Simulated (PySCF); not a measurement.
Finite-field polarisability of Nb⁺ (niobium, charge +1)

[Kr] 4d4, high-spin 5D determinant. All numbers are calculated (PySCF 2.14, a scalar-relativistic core potential, in aug-cc-pVTZ-PP with ECP28MDF). Frozen: 4s2 4p6. Energy changes in a uniform field (μhartree):

```json
{"axis": "x", "F (au)": "0.0031", "HF": "-98.565", "MP2": "-102.890", "CCSD": "-104.712", "CCSD(T)": "-105.309"}
{"axis": "x", "F (au)": "0.0062", "HF": "-397.294", "MP2": "-417.204", "CCSD": "-424.101", "CCSD(T)": "-426.649"}
{"axis": "z", "F (au)": "0.0026", "HF": "-98.134", "MP2": "-100.288", "CCSD": "-103.886", "CCSD(T)": "-104.777"}
{"axis": "z", "F (au)": "0.0052", "HF": "-395.462", "MP2": "-403.756", "CCSD": "-418.840", "CCSD(T)": "-422.503"}
```

By symmetry the remaining axis equals x.

**Question.** Derive α along x at CCSD(T) from the two fields.

**Answer.** With ΔE = −αF²/2 − γF⁴/24, α = −(16 ΔE(F) − ΔE(2F))/(6F²) = 21.82 bohr³.

**Question.** And the mean polarisability at each level?

**Answer.** The components xx, yy, zz at CCSD(T) are 21.82, 21.82, 30.92, the third axis being equal by symmetry to one of the two computed. Means: HF 23.29, MP2 24.08, CCSD 24.69, CCSD(T) 24.85 bohr³.
